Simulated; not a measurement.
Input (B3LYP-D3(BJ)/def2-TZVP):

Input:
```yaml
crystal:
  periodic: [false, false, false]
  atoms:
    - {symbol: S, position_ang: [0.32940841, 0.00534944, 0.01084358]}
    - {symbol: H, position_ang: [-0.99565248, 0.00158798, 0.01221866]}
    - {symbol: H, position_ang: [0.18286601, 1.67288108, 0.03454828]}
    - {symbol: H, position_ang: [0.19368614, -1.66714631, -0.00611691]}
    - {symbol: H, position_ang: [0.19689037, -0.01445554, 1.67474346]}
    - {symbol: H, position_ang: [0.18013177, 0.02660240, -1.66305088]}
basis:
  gaussian:
    orbitals: def2-TZVP
hamiltonian:
  xc: b3lyp
  dispersion: d3bj
total_charge: -1
relax: {f_tol: 0.002, max_steps: 150}
```

Output:

```
Functional definition: B3LYP
integrals: 0.01 GiB planned
491 factors; their error is unknown
mean field: 0.13 GiB planned
mean field evaluation 1: about -10910.5453 eV, gradient 2.9e1 eV
mean field evaluation 2: about -10908.5162 eV, gradient 4.3e1 eV
mean field evaluation 4: about -10912.8933 eV, gradient 5.8e-1 eV
mean field evaluation 8: about -10912.9087 eV, gradient 1.0e-1 eV
mean field -10912.90869923 eV, -401.0419976617 hartree, gradient 7.1e-5 eV, S^2 0.000000; 0 other end points of the search recorded, 0 dependent functions left out
the calculation of the forces begins
reference -10912.90896597 eV, -401.0420074642 hartree; 11, 11 occupied and 56, 56 virtual orbitals, 491 factors
relax step   1: F+E_penalty+E_count = -10913.03019121 eV  Δ(F+E_penalty+E_count) = +0.000e0 eV  max|allowed force component| = 2.222e-1 eV/Å  Δτ_max = 0.0000 Å  (23 SCF iters, accepted)
these checks for a lower state are left out or cut short: starts, cluster_reference, orbital_swaps, neighbouring_geometries, increment
integrals: 0.01 GiB planned
491 factors; their error is unknown
mean field: 0.13 GiB planned
mean field evaluation 16: about -10912.9058 eV, gradient 4.6e-3 eV
mean field -10912.92026007 eV, -401.0424225145 hartree, gradient 9.2e-6 eV, S^2 0.000000; 0 other end points of the search recorded, 0 dependent functions left out
the calculation of the forces begins
reference -10912.92052729 eV, -401.0424323346 hartree; 11, 11 occupied and 56, 56 virtual orbitals, 491 factors
relax step   2: F+E_penalty+E_count = -10913.04069120 eV  Δ(F+E_penalty+E_count) = -1.050e-2 eV  max|allowed force component| = 2.045e-1 eV/Å  Δτ_max = 0.0213 Å  (27 SCF iters, accepted)
these checks for a lower state are left out or cut short: starts, cluster_reference, orbital_swaps, neighbouring_geometries, increment
integrals: 0.01 GiB planned
491 factors; their error is unknown
mean field: 0.13 GiB planned
mean field -10912.92238783 eV, -401.0425007082 hartree, gradient 1.1e-5 eV, S^2 0.000000; 0 other end points of the search recorded, 0 dependent functions left out
the calculation of the forces begins
reference -10912.92265580 eV, -401.0425105559 hartree; 11, 11 occupied and 56, 56 virtual orbitals, 491 factors
relax step   3: F+E_penalty+E_count = -10913.04224394 eV  Δ(F+E_penalty+E_count) = -1.553e-3 eV  max|allowed force component| = 1.108e-1 eV/Å  Δτ_max = 0.0133 Å  (28 SCF iters, accepted)
these checks for a lower state are left out or cut short: starts, cluster_reference, orbital_swaps, neighbouring_geometries, increment
integrals: 0.01 GiB planned
491 factors; their error is unknown
mean field: 0.13 GiB planned
mean field evaluation 32: about -10912.9227 eV, gradient 1.6e-5 eV
mean field -10912.92271769 eV, -401.0425128303 hartree, gradient 1.1e-5 eV, S^2 0.000000; 0 other end points of the search recorded, 0 dependent functions left out
the calculation of the forces begins
reference -10912.92298543 eV, -401.0425226696 hartree; 11, 11 occupied and 56, 56 virtual orbitals, 491 factors
relax step   4: F+E_penalty+E_count = -10913.04266682 eV  Δ(F+E_penalty+E_count) = -4.229e-4 eV  max|allowed force component| = 2.919e-3 eV/Å  Δτ_max = 0.0062 Å  (29 SCF iters, accepted)
these checks for a lower state are left out or cut short: starts, cluster_reference, orbital_swaps, neighbouring_geometries, increment
integrals: 0.01 GiB planned
491 factors; their error is unknown
mean field: 0.13 GiB planned
mean field -10912.92271581 eV, -401.0425127612 hartree, gradient 3.9e-5 eV, S^2 0.000000; 0 other end points of the search recorded, 0 dependent functions left out
the calculation of the forces begins
reference -10912.92298355 eV, -401.0425226005 hartree; 11, 11 occupied and 56, 56 virtual orbitals, 491 factors
relax step   5: F+E_penalty+E_count = -10913.04266755 eV  Δ(F+E_penalty+E_count) = -7.299e-7 eV  max|allowed force component| = 6.908e-4 eV/Å  Δτ_max = 0.0006 Å  (19 SCF iters, accepted)
integrals: 0.01 GiB planned
491 factors; their error is unknown
mean field: 0.13 GiB planned
mean field -10912.92271581 eV, -401.0425127612 hartree, gradient 3.9e-5 eV, S^2 0.000000; 1 other end points of the search recorded, 0 dependent functions left out
the calculation of the forces begins
reference -10912.92298355 eV, -401.0425226005 hartree; 11, 11 occupied and 56, 56 virtual orbitals, 491 factors
Total energy: -10913.04293529 eV, -401.0469307457 hartree
Atom 0 at     0.329342     0.005145     0.009179 Å, force    -0.000676    -0.000021    -0.000014 eV/Å
Atom 1 at    -0.987949     0.000945     0.014884 Å, force     0.000691     0.000020     0.000003 eV/Å
Atom 2 at     0.181367     1.645056     0.029979 Å, force     0.000005     0.000107    -0.000114 eV/Å
Atom 3 at     0.191593    -1.635749    -0.010280 Å, force     0.000020    -0.000071     0.000020 eV/Å
Atom 4 at     0.193712    -0.015312     1.650113 Å, force    -0.000022    -0.000086     0.000105 eV/Å
Atom 5 at     0.179265     0.024734    -1.630689 Å, force    -0.000017     0.000052     0.000000 eV/Å
Dipole moment:    -0.034536    -0.000003     0.000419 e Å
```

Whether it binds its extra electron was not tested at this geometry.
